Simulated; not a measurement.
Pulling on the Ge2–H3 bond in GaGeH5 (SMILES [GaH2][GeH3]) (multiplicity 1 held, fragments rigid). Energies count from the point at 1.541 Å.
Geometry at that point (charge 0, multiplicity 1):
```xyz
7

Ga    -1.23044    -0.07769    -0.29200
Ge     1.15730     0.07023     0.27369
H      1.98202    -1.14288    -0.19966
H      1.78713     1.32897    -0.36154
H      1.35930     0.19977     1.79857
H     -2.21720     1.04515     0.20263
H     -1.80127    -1.26983    -1.14606
```

```csv
level,energy at R = 4.932 Å (kcal/mol),cost
R-HF/cc-pVDZ,161.94,-
U-HF/cc-pVDZ,65.77,-
R-MP2/cc-pVDZ,112.10,-
U-MP2/cc-pVDZ,79.34,-
R-SCS-MP2/cc-pVDZ,103.11,-
U-SCS-MP2/cc-pVDZ,81.62,-
R-CCSD/cc-pVDZ,91.37,-
U-CCSD/cc-pVDZ,81.90,-
R-CCSD(T)/cc-pVDZ,71.75,-
U-CCSD(T)/cc-pVDZ,82.10,-
R-CCSDT/cc-pVDZ,82.63,-
R-CCSDT(Q)/cc-pVDZ,81.54,-
"CASSCF(2,2)/cc-pVDZ",75.92,-
"SC-NEVPT2 on CASSCF(2,2)/cc-pVDZ",79.40,×1
"FIC-NEVPT4(SD) on CASSCF(2,2)/cc-pVDZ",81.70,×1
"FIC-MRCISD on CASSCF(2,2)/cc-pVDZ",81.74,-
"FIC-MRCISD+Q on CASSCF(2,2)/cc-pVDZ",82.23,×1
```

The rows run from 65.77 (U-HF/cc-pVDZ) to 161.94 kcal/mol (R-HF/cc-pVDZ). In cc-pVDZ the value moves U-HF 65.77, U-MP2 79.34, U-CCSD 81.90, U-CCSD(T) 82.10, a shift of 16.33 from U-HF to U-CCSD(T). At this length R-CCSD ends too high (91.37) and R-CCSD(T) too low (71.75), beside 82.10 from U-CCSD(T) and 82.23 from FIC-MRCISD+Q: this is a failure of these methods on a closed-shell reference as the bond breaks, not the bond's true energy.

Restricted levels (R-, RO-) in cc, def2 and unpolarised 6-31G sets keep to the state of the molecule at rest. U- levels take the lowest unrestricted solution at each point, which mixes spins at long bonds. Active spaces are followed from a long bond inwards. Curves can end on different states.

Correlated levels freeze the cores. Filled d and f shells under p-block atoms count as core.

Doubts at one or more of the structures used: a restricted determinant that unrestricted orbitals would lower (R-HF/cc-pVDZ, R-MP2/cc-pVDZ, R-SCS-MP2/cc-pVDZ, R-CCSD/cc-pVDZ, R-CCSD(T)/cc-pVDZ, R-CCSDT/cc-pVDZ, R-CCSDT(Q)/cc-pVDZ); a spin-contaminated determinant (U-HF/cc-pVDZ, U-MP2/cc-pVDZ, U-SCS-MP2/cc-pVDZ, U-CCSD/cc-pVDZ, U-CCSD(T)/cc-pVDZ); other coupled-cluster roots lie near (R-CCSD/cc-pVDZ, R-CCSD(T)/cc-pVDZ, R-CCSDT/cc-pVDZ, R-CCSDT(Q)/cc-pVDZ); T1 above 0.05 (R-CCSD/cc-pVDZ, R-CCSD(T)/cc-pVDZ, R-CCSDT/cc-pVDZ, R-CCSDT(Q)/cc-pVDZ).

Run with an electronic-structure code (Gaussian basis) for Hartree–Fock, density functionals and correlated methods.

Costs are rough ratios of core time to FIC-NEVPT4(SD) on CASSCF(2,2)/cc-pVDZ (about 13 s over the structures, on one shared machine); a dash marks a level with no comparable run of its own.

The program is an electronic-structure code.
